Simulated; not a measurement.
Species: V+. Configuration: [Ar] 3d4. Calculated with a radial shooting solver on a logarithmic mesh with Libxc functionals: scalar-relativistic Kohn-Sham, LDA (Slater exchange, Perdew-Zunger correlation), spin-polarised, spherical densities, finite nucleus; open shells are filled with parallel spins first; Fermi nuclear charge, rms radius 3.6002 fm.

Normalised radial functions P(r) = r R(r), r in bohr:

r,2p up
0.004307,0.0072
0.005608,0.0119
0.007361,0.0198
0.009662,0.0328
0.01268,0.0541
0.01665,0.0884
0.02168,0.1408
0.02845,0.2236
0.03735,0.3474
0.04902,0.5246
0.06434,0.7634
0.08378,1.0500
0.11,1.3743
0.1444,1.6675
0.1895,1.8388
0.2487,1.7994
0.3238,1.5281
0.4251,1.0749
0.5579,0.5986
0.7323,0.2483
0.9613,0.0709
1.262,0.0127
1.643,0.0013
2.157,0.0001
2.831,0.0000
3.715,0.0000
4.877,0.0000
6.35,0.0000
8.335,0.0000
10.94,0.0000

2p up: eigenvalue -504.89 eV, 0 radial nodes, <r> = 0.275 bohr, 90 % of the charge inside 0.452 bohr.

Time and hardware: the calculation behind this took 0.13 s on one thread (processor not recorded).
